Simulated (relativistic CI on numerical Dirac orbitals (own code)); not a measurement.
Computed by Dirac-Coulomb-Breit CI, separate exchange-only KLI orbitals for each configuration, model QED (radiative potential, 1s self-energy scaled to tabulated hydrogen-like ionisation energies up to Z = 110 and extrapolated), unscaled Slater integrals (own radial code, finite nucleus).

The strongest absorption lines from the ground level of an ion, among the configurations computed and to levels below about 1630 eV (vacuum wavelength in Å, gf): 11.783 (0.0019), 12.005 (0.17), 20.892 (3.5), 23.538 (1.6).

**Question.** Which ion is it?
A. Nh L
B. Hs XLV
C. Og LV
D. Og LIII

**Answer.** C. Og LV has 64 electrons and the ground level 4f¹⁴5s²5p² ³P0; the strongest line goes to 4f¹⁴5s²5p5d ³D°1. The pattern of lines fixes the number of electrons, and along that sequence the line energies rise steadily with the charge (about as its square where n changes within one kind of shell, about linearly where n is kept but much faster in heavy ions where fine structure, which grows about as Z⁴, sets the gap, and irregularly where shells cross), which fixes Z. Configurations outside the model, such as inner-shell arrays, can give stronger lines. At this charge energies of transitions that change n are usually good to better than 1 %, and those within a shell (Δn = 0) to a few per cent.

LS names give the leading component of a level, which can be under half, so a name can repeat, a term be missing and a line seem to break the LS rules.

The run behind this took 0.9 s of wall time on one thread (processor not recorded).
